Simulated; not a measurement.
Polarisability of the protactinium ion Pa4+, [Rn] 5f1, at imaginary frequency. Calculated with a radial shooting solver on a logarithmic mesh with Libxc functionals: scalar-relativistic Kohn-Sham, LB94 model potential, spin-polarised, spherical densities, finite nucleus; open shells are filled with parallel spins first (spin-orbit coupling, left out, can overturn this in heavy ions); Fermi nuclear charge, rms radius 5.6995 fm. Response by self-consistent Sternheimer equations with the Hartree and adiabatic LDA kernel, the relativistic mass of each level held fixed and spin-orbit coupling left out.

w (hartree)  alpha1(iw) (bohr^3)
0.00266                    7.887
0.0143                     7.884
0.0360                     7.868
0.0697                     7.819
0.118                      7.706
0.186                      7.500
0.280                      7.169
0.413                      6.665
0.605                      5.896
0.892                      4.792
1.35                       3.441
2.12                       2.123
3.59                       1.099
6.94                      0.4301
17.5                      0.1014

Static values: alpha1 = 7.887 bohr^3 (1.169 angstrom^3; uncoupled 14.07). C6 = 54.94, triple-dipole C9 = 300.2 atomic units. One-pole (London) frequency 4 C6 / (3 alpha1^2) = 1.178 hartree, against 1.689 for minus the highest occupied eigenvalue.

Run time: the calculation behind this took 1.5 s (wall time) on one thread (processor not recorded).
